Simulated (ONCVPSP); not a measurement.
**Pseudopotential generation for caesium (Cs): ONCV, LDA (Perdew-Wang 92), fully relativistic.**

ONCVPSP 4.0.1 was run on this input:

```
# ATOM AND REFERENCE CONFIGURATION
# atsym  z   nc   nv     iexc    psfile
  Cs 55.00    9    3  -001012      upf
#
#   n    l    f
    1    0    2.00
    2    0    2.00
    2    1    6.00
    3    0    2.00
    3    1    6.00
    3    2   10.00
    4    0    2.00
    4    1    6.00
    4    2   10.00
    5    0    2.00
    5    1    6.00
    6    0    1.00
#
# PSEUDOPOTENTIAL AND OPTIMIZATION
# lmax
    2
#
#   l,   rc,      ep,       ncon, nbas, qcut
    0    3.35    0.00    4    9    2.90
    1    2.00    0.00    4    8    4.00
    2    2.60    0.08    4    9    3.20
#
# LOCAL POTENTIAL
# lloc, lpopt,  rc(5),   dvloc0
    4    5    1.85    1.00
#
# VANDERBILT-KLEINMAN-BYLANDER PROJECTORs
# l, nproj, debl
    0    2    3.20
    1    2    2.80
    2    3    0.70
#
# MODEL CORE CHARGE
# icmod, fcfact, rcfact
    0    0.00    0.00
#
# LOG DERIVATIVE ANALYSIS
# epsh1, epsh2, depsh
   -2.00    5.00    0.02
#
# OUTPUT GRID
# rlmax, drl
    6.00    0.01
#
# TEST CONFIGURATIONS
# ncnf
    4
# nvcnf
#   n    l    f
    3
    5    0    2.00
    5    1    6.00
    6    0    0.00
#
    3
    5    0    2.00
    5    1    6.00
    6    0    0.50
#
    4
    5    0    2.00
    5    1    6.00
    6    0    0.00
    6    1    1.00
#
    3
    5    0    1.00
    5    1    6.00
    6    0    1.00
#
```

Command:

```bash
oncvpspr.x < Cs.dat > Cs.out
```

The program printed (shortened: citation, most of the input echo, consistency checks and plot data are left out):

```
ONCVPSP  (Optimized Norm-Conservinng Vanderbilt PSeudopotential)
relativistic version 4.0.1

#   n    l    f        energy (Ha)
    1    0    2.00    -1.3131763D+03
    2    0    2.00    -2.0594715D+02
    2    1    6.00    -1.8090982D+02    -1.9383851D+02
    3    0    2.00    -4.2798066D+01
    3    1    6.00    -3.5254621D+01    -3.7731024D+01
    3    2   10.00    -2.5791999D+01    -2.6318346D+01
    4    0    2.00    -8.0655832D+00
    4    1    6.00    -5.7371195D+00    -6.2466642D+00
    4    2   10.00    -2.6912404D+00    -2.7756610D+00
    5    0    2.00    -9.8721777D-01
    5    1    6.00    -4.8102029D-01    -5.4242152D-01
    6    0    1.00    -8.1764736D-02

Reference configufation results
  iterations    26
  all-electron total energy (Ha)   -7.78417346D+03

Begin loop to  construct optimized pseudo wave functions
and semi-local pseudopoentials for all angular momenta

Calculating optimized projector #   1

 for l=   0

    Fraction of norm inside rc  0.986201
    Optimizing pswf for qcut=   2.89 a_B^-1,  ecut=   4.19 Ha
    Residual kinetic energy error=  2.73D-06 Ha

    Energy error per electron        Cutoff
         Ha          eV             Ha
         0.01000     0.27211        1.62
         0.00100     0.02721        2.28
         0.00010     0.00272        2.84
         0.00001     0.00027        3.76

Calculating optimized projector #   2

 for l=   0

    Fraction of norm inside rc  0.106421
    Optimizing pswf for qcut=   2.89 a_B^-1,  ecut=   4.19 Ha
    Residual kinetic energy error=  3.08D-05 Ha

    Energy error per electron        Cutoff
         Ha          eV             Ha
         0.01000     0.27211        1.15
         0.00100     0.02721        1.77
         0.00010     0.00272        2.90
         0.00001     0.00027       10.14

   Wellstate for l =  1  n =  7 kap= -2
     eigenvalue =   2.3190
     asymptotic potential =   2.8190
     half-point radius =  3.7113

Calculating optimized projector #   1

 for l=   1

    Fraction of norm inside rc  0.490092
    Optimizing pswf for qcut=   4.01 a_B^-1,  ecut=   8.02 Ha
    Residual kinetic energy error=  2.11D-03 Ha

    Energy error per electron        Cutoff
         Ha          eV             Ha
         0.01000     0.27211        4.52
         0.00100     0.02721       13.21
         0.00010     0.00272       45.81
         0.00001     0.00027       53.70

Calculating optimized projector #   2

 for l=   1

    Fraction of norm inside rc  0.110019
    Optimizing pswf for qcut=   4.01 a_B^-1,  ecut=   8.02 Ha
    Residual kinetic energy error=  1.26D-02 Ha

    Energy error per electron        Cutoff
         Ha          eV             Ha
         0.01000     0.27211        8.33
         0.00100     0.02721       18.15
         0.00010     0.00272       47.66
         0.00001     0.00027       59.73

   Wellstate for l =  1  n =  7 kap=  1
     eigenvalue =   2.2576

Calculating optimized projector #   1

 for l=   1

    Fraction of norm inside rc  0.545605
    Optimizing pswf for qcut=   4.01 a_B^-1,  ecut=   8.02 Ha
    Residual kinetic energy error=  2.28D-03 Ha

    Energy error per electron        Cutoff
         Ha          eV             Ha
         0.01000     0.27211        3.50
         0.00100     0.02721       14.53
         0.00010     0.00272       46.71
         0.00001     0.00027       54.54

Calculating optimized projector #   2

 for l=   1

    Fraction of norm inside rc  0.113606
    Optimizing pswf for qcut=   4.01 a_B^-1,  ecut=   8.02 Ha
    Residual kinetic energy error=  1.26D-02 Ha

    Energy error per electron        Cutoff
         Ha          eV             Ha
         0.01000     0.27211        8.36
         0.00100     0.02721       19.23
         0.00010     0.00272       52.70
         0.00001     0.00027       63.36

WARNING wellstate: moderately localized bound state found for n= 5 l=  2
WARNING scattering state with energy  0.05000000
WARNING will be used for the first projector

   Wellstate for l =  2  n =  5 kap= -3
     eigenvalue =   0.0500
     asymptotic potential =   0.5500
     half-point radius =  5.7719

   Wellstate for l =  2  n =  6 kap= -3
     eigenvalue =   0.7500
     asymptotic potential =   1.2500
     half-point radius =  4.8923

   Wellstate for l =  2  n =  7 kap= -3
     eigenvalue =   1.4500
     asymptotic potential =   1.9500
     half-point radius =  5.3831

Calculating optimized projector #   1

 for l=   2

    Fraction of norm inside rc  0.341148
    Optimizing pswf for qcut=   3.21 a_B^-1,  ecut=   5.14 Ha
    Residual kinetic energy error=  1.41D-04 Ha

    Energy error per electron        Cutoff
         Ha          eV             Ha
         0.01000     0.27211        2.85
         0.00100     0.02721        4.15
         0.00010     0.00272        5.46
         0.00001     0.00027       10.79

Calculating optimized projector #   2

 for l=   2

    Fraction of norm inside rc  0.281440
    Optimizing pswf for qcut=   3.21 a_B^-1,  ecut=   5.14 Ha
    Residual kinetic energy error=  7.93D-04 Ha

    Energy error per electron        Cutoff
         Ha          eV             Ha
         0.01000     0.27211        3.61
         0.00100     0.02721        4.94
         0.00010     0.00272        6.60
         0.00001     0.00027       10.49

Calculating optimized projector #   3

 for l=   2

    Fraction of norm inside rc  0.151969
    Optimizing pswf for qcut=   3.21 a_B^-1,  ecut=   5.14 Ha
    Residual kinetic energy error=  1.56D-03 Ha

    Energy error per electron        Cutoff
         Ha          eV             Ha
         0.01000     0.27211        4.09
         0.00100     0.02721        5.46
         0.00010     0.00272        7.75
         0.00001     0.00027       56.66

   Wellstate for l =  2  n =  5 kap=  2
     eigenvalue =   0.0800

   Wellstate for l =  2  n =  6 kap=  2
     eigenvalue =   0.7454

   Wellstate for l =  2  n =  7 kap=  2
     eigenvalue =   1.4434

Calculating optimized projector #   1

 for l=   2

    Fraction of norm inside rc  0.351875
    Optimizing pswf for qcut=   3.21 a_B^-1,  ecut=   5.14 Ha
    Residual kinetic energy error=  1.89D-04 Ha

    Energy error per electron        Cutoff
         Ha          eV             Ha
         0.01000     0.27211        2.96
         0.00100     0.02721        4.27
         0.00010     0.00272        5.66
         0.00001     0.00027       15.62

Calculating optimized projector #   2

 for l=   2

    Fraction of norm inside rc  0.281278
    Optimizing pswf for qcut=   3.21 a_B^-1,  ecut=   5.14 Ha
    Residual kinetic energy error=  9.79D-04 Ha

    Energy error per electron        Cutoff
         Ha          eV             Ha
         0.01000     0.27211        3.70
         0.00100     0.02721        5.07
         0.00010     0.00272        7.10
         0.00001     0.00027       11.10

Calculating optimized projector #   3

 for l=   2

    Fraction of norm inside rc  0.151799
    Optimizing pswf for qcut=   3.21 a_B^-1,  ecut=   5.14 Ha
    Residual kinetic energy error=  1.87D-03 Ha

    Energy error per electron        Cutoff
         Ha          eV             Ha
         0.01000     0.27211        4.17
         0.00100     0.02721        5.54
         0.00010     0.00272        7.49
         0.00001     0.00027       49.19

Construct Vanderbilt / Kleinmman-Bylander projectors

B matrix Hermiticity error, ll=  0  kap= -1
   1   2    3.9784D-05

  Orthonormal projector coefficients  2.9114E+00  4.4600E-01

B matrix Hermiticity error, ll=  1  kap= -2
   1   2   -2.3890D-04

  Orthonormal projector coefficients  4.3517E+00  9.5284E-01

B matrix Hermiticity error, ll=  1  kap=  1
   1   2   -2.5493D-04

  Orthonormal projector coefficients  4.3532E+00  1.0472E+00

B matrix Hermiticity error, ll=  2  kap= -3
   1   2    3.7253D-05
   1   3   -6.4462D-05
   2   3    4.0726D-05

  Orthonormal projector coefficients  7.9848E+00  1.4694E+00  2.0268E-01

B matrix Hermiticity error, ll=  2  kap=  2
   1   2    3.7688D-05
   1   3   -6.5160D-05
   2   3    4.0890D-05

  Orthonormal projector coefficients  5.8531E+00  1.4580E+00  2.1438E-01

 Orthonormal scalar projector coefficients, l =  1
  4.3405E+00  9.9084E-01  4.6232E-03  5.2003E-04

 Orthonormal spin-orbit projector coefficients, l =  1
 -3.4481E-01  2.4548E-01  4.6065E-02 -1.0607E-02

 Orthonormal scalar projector coefficients, l =  2
  7.1110E+00  1.4661E+00  2.0748E-01  1.9198E-02  4.6374E-04  9.8773E-05

 Orthonormal spin-orbit projector coefficients, l =  2
  9.5645E-01 -9.5805E-02 -2.8895E-02  1.9838E-02  3.8073E-03 -2.8183E-03

Pseudoatom total energy  -20.488584

Diagnostic tests using Vanderbilt-Kleinman-Bylander pseudopotentials
  relativistic with J = L +/- 1/2 projectors

   l  kap   rcore       rmatch      e in        delta e    norm test   slope test

   0  -1   3.3579946   3.4599506  -0.9872178   0.0000002   1.0000782   1.0000708
   0  -1   3.3579946   3.4599506  -0.0817647   0.0000001   1.0000087   1.0000071

   1  -2   2.0074912   2.0684430  -0.4810203  -0.0000043   1.0000485   1.0000731
   1   1   2.0074912   2.0684430  -0.5424215   0.0000006   1.0000544   1.0000545
   1  -2   2.0074912   2.0684430   2.3189797   0.0000241   1.0003218   1.0003218
   1   1   2.0074912   2.0684430   2.2840994   0.0000321   1.0003147   1.0003147

   2  -3   2.6119497   2.6912541   0.0500000   0.0000012   1.0000611   1.0000611
   2   2   2.6119497   2.6912541   0.0454473   0.0000020   1.0000617   1.0000617
   2  -3   2.6119497   2.6912541   0.7500000   0.0000010   1.0001155   1.0001155
   2   2   2.6119497   2.6912541   0.7433525   0.0000010   1.0001163   1.0001163
   2  -3   2.6119497   2.6912541   1.4500000   0.0000036   1.0001655   1.0001655
   2   2   2.6119497   2.6912541   1.4443053   0.0000042   1.0001653   1.0001653

Diagnostic tests using Vanderbilt-Kleinman-Bylander pseudopotentials
  relativistic with scalar and spin-orbit non-local projectors

   l  kap   rcore       rmatch      e in        delta e    norm test   slope test

   0  -1   3.3579946   3.4599506  -0.9872178   0.0000002   1.0000782   1.0000708
   0  -1   3.3579946   3.4599506  -0.0817647   0.0000001   1.0000087   1.0000071

   1  -2   2.0074912   2.0684430  -0.4810203  -0.0000195   1.0000470   0.9999872
   1   1   2.0074912   2.0684430  -0.5424215  -0.0000164   1.0000547   0.9999910
   1  -2   2.0074912   2.0684430   2.3189797   0.0000052   1.0003143   1.0003143
   1   1   2.0074912   2.0684430   2.2840994   0.0000179   1.0003075   1.0003075

   2  -3   2.6119497   2.6912541   0.0500000  -0.0000892   1.0000387   1.0000387
   2   2   2.6119497   2.6912541   0.0454473  -0.0000872   1.0000385   1.0000385
   2  -3   2.6119497   2.6912541   0.7500000  -0.0000444   1.0000769   1.0000769
   2   2   2.6119497   2.6912541   0.7433525  -0.0000423   1.0000774   1.0000774
   2  -3   2.6119497   2.6912541   1.4500000  -0.0000041   1.0001605   1.0001605
   2   2   2.6119497   2.6912541   1.4443053  -0.0000032   1.0001631   1.0001631

Ghost test for J = L + 1/2

 Testing for bound ghosts
   n   l    E NL Schr. Eq   E Basis Diag.   E Cutoff

   1   0       -0.987218       -0.987217     31.21
   2   0       -0.081765       -0.074091     31.21

   2   1       -0.481025       -0.479904     74.91

   3   2       -0.017007        0.009447     81.03

 Testing for highly-localized positive-energy ghosts
       l    <radius>/rc     E Basis Diag.   E Cutoff

       0        0.855485        1.296408     31.21  WARNING - GHOST(+)

Ghost test for J = L - 1/2

 Testing for bound ghosts
   n   l    E NL Schr. Eq   E Basis Diag.   E Cutoff

   1   0       -0.987218       -0.987217     31.21
   2   0       -0.081765       -0.074091     31.21

   2   1       -0.542421       -0.541746     74.91

   3   2       -0.018511        0.006290     81.03

 Testing for highly-localized positive-energy ghosts
       l    <radius>/rc     E Basis Diag.   E Cutoff

       0        0.855485        1.296408     31.21  WARNING - GHOST(+)

Test configuration 0

   n   l kap    f        eae           eps        diff
   1   0  -1  2.0000-1313.17634649
   2   0  -1  2.0000 -205.94714934
   2   1  -2  4.0000 -180.90981711
   2   1   1  2.0000 -193.83851010
   3   0  -1  2.0000  -42.79806573
   3   1  -2  4.0000  -35.25462106
   3   1   1  2.0000  -37.73102395
   3   2  -3  6.0000  -25.79199851
   3   2   2  4.0000  -26.31834557
   4   0  -1  2.0000   -8.06558325
   4   1  -2  4.0000   -5.73711948
   4   1   1  2.0000   -6.24666416
   4   2  -3  6.0000   -2.69124037
   4   2   2  4.0000   -2.77566097
   5   0  -1  2.0000   -0.98721777   -0.98721754    2.22E-07
   5   1  -2  4.0000   -0.48102029   -0.48102459   -4.30E-06
   5   1   1  2.0000   -0.54242152   -0.54242094    5.79E-07
   6   0  -1  1.0000   -0.08176474   -0.08176461    1.29E-07

    Total energies and differences
      AE_ref= -7.78417346E+03  AE_tst= -7.78417346E+03  dif=  0.00E+00
      PS_ref= -2.04885839E+01  PS_tst= -2.04885839E+01  dif=  3.55E-14
      PSP excitation error= -3.55E-14

Test configuration 1

   n   l kap    f        eae           eps        diff
   1   0  -1  2.0000-1313.37195305
   2   0  -1  2.0000 -206.14267756
   2   1  -2  4.0000 -181.10532177
   2   1   1  2.0000 -194.03401250
   3   0  -1  2.0000  -42.99358511
   3   1  -2  4.0000  -35.45013415
   3   1   1  2.0000  -37.92654125
   3   2  -3  6.0000  -25.98751917
   3   2   2  4.0000  -26.51386703
   4   0  -1  2.0000   -8.26087627
   4   1  -2  4.0000   -5.93236293
   4   1   1  2.0000   -6.44193095
   4   2  -3  6.0000   -2.88639027
   4   2   2  4.0000   -2.97082035
   5   0  -1  2.0000   -1.18125808   -1.18196940   -7.11E-04
   5   1  -2  4.0000   -0.67258452   -0.67270905   -1.25E-04
   5   1   1  2.0000   -0.73478673   -0.73496667   -1.80E-04
   6   0  -1  0.0000   -0.20751552   -0.20751552    0.00E+00

    Total energies and differences
      AE_ref= -7.78417346E+03  AE_tst= -7.78402660E+03  dif=  1.47E-01
      PS_ref= -2.04885839E+01  PS_tst= -2.03417060E+01  dif=  1.47E-01
      PSP excitation error= -1.48E-05

Test configuration 2

   n   l kap    f        eae           eps        diff
   1   0  -1  2.0000-1313.26814575
   2   0  -1  2.0000 -206.03891743
   2   1  -2  4.0000 -181.00157673
   2   1   1  2.0000 -193.93026901
   3   0  -1  2.0000  -42.88982978
   3   1  -2  4.0000  -35.34638279
   3   1   1  2.0000  -37.82278728
   3   2  -3  6.0000  -25.88376302
   3   2   2  4.0000  -26.41011039
   4   0  -1  2.0000   -8.15726138
   4   1  -2  4.0000   -5.82877874
   4   1   1  2.0000   -6.33833233
   4   2  -3  6.0000   -2.78286335
   4   2   2  4.0000   -2.86728763
   5   0  -1  2.0000   -1.07841338   -1.07866352   -2.50E-04
   5   1  -2  4.0000   -0.57131457   -0.57134809   -3.35E-05
   5   1   1  2.0000   -0.63300851   -0.63305878   -5.03E-05
   6   0  -1  0.5000   -0.14723608   -0.14724548   -9.41E-06

    Total energies and differences
      AE_ref= -7.78417346E+03  AE_tst= -7.78411638E+03  dif=  5.71E-02
      PS_ref= -2.04885839E+01  PS_tst= -2.04314974E+01  dif=  5.71E-02
      PSP excitation error= -1.56E-06

Test configuration 3

   n   l kap    f        eae           eps        diff
   1   0  -1  2.0000-1313.22359999
   2   0  -1  2.0000 -205.99444329
   2   1  -2  4.0000 -180.95707487
   2   1   1  2.0000 -193.88575928
   3   0  -1  2.0000  -42.84543134
   3   1  -2  4.0000  -35.30198030
   3   1   1  2.0000  -37.77838254
   3   2  -3  6.0000  -25.83935989
   3   2   2  4.0000  -26.36570631
   4   0  -1  2.0000   -8.11288181
   4   1  -2  4.0000   -5.78439305
   4   1   1  2.0000   -6.29394843
   4   2  -3  6.0000   -2.73847110
   4   2   2  4.0000   -2.82289571
   5   0  -1  2.0000   -1.03404417   -1.03465790   -6.14E-04
   5   1  -2  4.0000   -0.52642664   -0.52653088   -1.04E-04
   5   1   1  2.0000   -0.58828348   -0.58844362   -1.60E-04
   6   0  -1  0.0000   -0.10434069   -0.20751552   -1.03E-01
   6   1  -2  0.6667   -0.04761540   -0.04761924   -3.84E-06
   6   1   1  0.3333   -0.05072649   -0.05073113   -4.64E-06

    Total energies and differences
      AE_ref= -7.78417346E+03  AE_tst= -7.78411943E+03  dif=  5.40E-02
      PS_ref= -2.04885839E+01  PS_tst= -2.04345504E+01  dif=  5.40E-02
      PSP excitation error= -1.30E-06

Test configuration 4

   n   l kap    f        eae           eps        diff
   1   0  -1  2.0000-1313.61919193
   2   0  -1  2.0000 -206.38633387
   2   1  -2  4.0000 -181.34896587
   2   1   1  2.0000 -194.27776172
   3   0  -1  2.0000  -43.23614168
   3   1  -2  4.0000  -35.69262307
   3   1   1  2.0000  -38.16914692
   3   2  -3  6.0000  -26.23009121
   3   2   2  4.0000  -26.75646628
   4   0  -1  2.0000   -8.49805924
   4   1  -2  4.0000   -6.16833973
   4   1   1  2.0000   -6.67849499
   4   2  -3  6.0000   -3.11923083
   4   2   2  4.0000   -3.20399032
   5   0  -1  1.0000   -1.36247782   -1.38428508   -2.18E-02
   5   1  -2  4.0000   -0.82906525   -0.83234214   -3.28E-03
   5   1   1  2.0000   -0.89759935   -0.90204843   -4.45E-03
   6   0  -1  1.0000   -0.28088047   -0.28224039   -1.36E-03

    Total energies and differences
      AE_ref= -7.78417346E+03  AE_tst= -7.78300277E+03  dif=  1.17E+00
      PS_ref= -2.04885839E+01  PS_tst= -1.93075501E+01  dif=  1.18E+00
      PSP excitation error= -1.03E-02
```

The run took about 9.8 s on one core of a shared server CPU.
